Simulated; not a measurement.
Level of theory: PBE-D3(BJ)/def2-SVP // B3LYP-D3(BJ)/def2-SVP run with an electronic-structure code. All species are isolated molecules in the gas phase. One relaxed conformer stands for a flexible species; it need not be the lowest.  In the def2 sets, heavy atoms carry core potentials.

Reference species: adamantane-like cage (HSn)3(isopropylSn)O6 (neutral, multiplicity 1).

HOMO: -6.25 eV
LUMO: -2.52 eV
HOMO–LUMO gap: 3.73 eV

After one change: the HOMO increases by 0.27 eV; the LUMO falls by 0.11 eV; the HOMO–LUMO gap falls by 0.38 eV.

What was changed between the two runs? The new species is one of these.
A) adamantane-like cage (HSn)3(n-butylSn)O6
B) adamantane-like cage (HSn)3(methylSn)O6
C) adamantane-like cage (HSn)3(benzylSn)O6
D) adamantane-like cage (HSn)3(cyclopentylSn)O6

C, adamantane-like cage (HSn)3(benzylSn)O6
